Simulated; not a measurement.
Problem. Coulomb parameter of the 3d shell of the manganese ion Mn2+ in the model configuration [Ar] 3d4 4s1, as a second difference U = [E(n + 0.25) + E(n - 0.25) - 2 E(n)] / (0.25)^2 with all orbitals relaxed. "Bare": the charge of the atom changes with n. "Screened": the 4s shell takes up the change at fixed total charge, which measures U(3d,3d) + U(4s,4s) - 2 U(3d,4s). All-electron calculation, Dirac Kohn-Sham, PBE, spin-unpolarised, spherical densities, point nucleus; open shells are shared between the two j in proportion to 2j + 1. Program: a radial shooting solver on a logarithmic mesh with Libxc functionals. Estimate both.

Solution. U(bare) = 16.833 eV, U(screened by 4s) = 4.131 eV.

Time and hardware: 5 timed runs behind this took 0.1 to 0.11 s of wall time each (median 0.1 s), on one thread (processor not recorded).
